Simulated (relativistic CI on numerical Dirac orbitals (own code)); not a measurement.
Line list: Electric-dipole lines, Ts XCV

These numbers are calculated, not measured: Dirac-Coulomb-Breit CI, KLI orbitals optimised for each configuration, model QED (radiative potential, 1s self-energy scaled to tabulated hydrogen-like ionisation energies up to Z = 110 and extrapolated), unscaled Slater integrals (own radial code, finite nucleus).

Configuration list (outside the closed core [Ne]): 3s2 3p6 3d5, 3s2 3p5 3d6, 3s2 3p4 3d7, 3s 3p6 3d6, 3p6 3d7, 3s2 3p6 3d4 4s, 3s 3p5 3d7, 3s2 3p6 3d4 4p, 3s2 3p6 3d4 4d, 3s2 3p5 3d5 4s, 3s2 3p6 3d4 4f, 3s2 3p6 3d3 4s2, 3s2 3p6 3d3 4s 4d, 3s2 3p6 3d4 5s, 3s2 3p6 3d3 4p2, 3s 3p6 3d4 4s2. Levels of other configurations are missing.

```
λ vac (Å)                      Lower                       Upper   A (s⁻¹)        gf  Branching (%)
   9.6040     3s2 3p6 3d5 2G_7/2 [8]    3s2 3p5 3d6 2F°_5/2 [87]  9.35e+12  7.76e-01           50.5
   9.6281     3s2 3p6 3d5 4P_5/2 [2]    3s2 3p5 3d6 4D°_3/2 [75]  1.08e+13  6.00e-01           69.3
   9.6329    3s2 3p6 3d5 2H_11/2 [3]    3s2 3p5 3d6 2G°_9/2 [80]  1.14e+13  1.59e+00           64.5
   9.6487     3s2 3p6 3d5 4G_7/2 [4]    3s2 3p5 3d6 2D°_5/2 [81]  1.35e+13  1.13e+00           78.2
   9.6590     3s2 3p6 3d5 2G_9/2 [6]    3s2 3p5 3d6 2F°_7/2 [83]  1.58e+13  1.77e+00           90.9
   9.6612   3s2 3p6 3d5 4G_11/2 [15]   3s2 3p5 3d6 2H°_9/2 [130]  1.18e+13  1.65e+00           70.2
   9.6868   3s2 3p6 3d5 2I_13/2 [17]  3s2 3p5 3d6 2H°_11/2 [132]  1.59e+13  2.68e+00           87.0
   9.6976     3s2 3p6 3d5 2D_5/2 [1]    3s2 3p5 3d6 2P°_3/2 [34]  1.46e+13  8.25e-01           99.2
   9.7133     3s2 3p6 3d5 2D_5/2 [1]    3s2 3p5 3d6 2D°_5/2 [33]  1.76e+13  1.49e+00           99.3
   9.7272   3s2 3p5 3d6 4F°_9/2 [14]    3s2 3p4 3d7 4F_9/2 [124]  7.86e+12  1.11e+00           52.2
   9.8024     3s2 3p6 3d5 4P_5/2 [2]    3s2 3p5 3d6 2F°_5/2 [64]  5.63e+12  4.87e-01           79.3
   9.8041    3s2 3p6 3d5 2H_11/2 [3]    3s2 3p5 3d6 2G°_9/2 [71]  4.43e+12  6.39e-01           33.4
   9.8298   3s2 3p5 3d6 2D°_5/2 [33]    3s2 3p4 3d7 2D_5/2 [152]  2.68e+13  2.33e+00           80.0
   9.8318    3s2 3p6 3d5 2H_11/2 [3]   3s2 3p5 3d6 2H°_11/2 [70]  1.33e+13  2.31e+00           95.3
   9.8501  3s2 3p5 3d6 4G°_11/2 [11]   3s2 3p4 3d7 4G_11/2 [112]  1.04e+13  1.82e+00           84.2
   9.9181     3s2 3p6 3d5 2G_9/2 [6]    3s2 3p5 3d6 2G°_9/2 [71]  7.64e+12  1.13e+00           57.5
   9.9693     3s2 3p6 3d5 2G_7/2 [8]    3s2 3p5 3d6 2G°_7/2 [76]  7.60e+12  9.06e-01           76.5
   10.005     3s2 3p6 3d5 2D_5/2 [1]    3s2 3p5 3d6 2F°_7/2 [28]  5.03e+12  6.04e-01           97.9
   10.071   3s2 3p6 3d5 4G_11/2 [15]  3s2 3p5 3d6 4G°_11/2 [108]  7.15e+12  1.31e+00           89.3
   10.078   3s2 3p6 3d5 2I_13/2 [17]  3s2 3p5 3d6 2I°_13/2 [110]  7.80e+12  1.66e+00           93.4
```

Terms are leading LS components. Brackets give the number of a level in order of energy, since labels repeat. The list gives strong lines, with weight on those to low levels, without lines whose two gauges differ by over a factor of 2.5, among the lowest 200 of 2787 levels, so that lines to higher ones, which can be the strongest, are missing. Levels whose partners in the same complex of configurations lie outside the list can be far off, and so can their lines. Rates are taken at the computed energies, electric ones in the length gauge.

At this charge energies of transitions that change n are usually good to better than 1 %, and those within a shell (Δn = 0) to a few per cent.

LS names give the leading component of a level, which can be under half, so a name can repeat, a term be missing and a line seem to break the LS rules.

The calculation behind this needed 0.9 s (wall time) on one thread (processor not recorded).
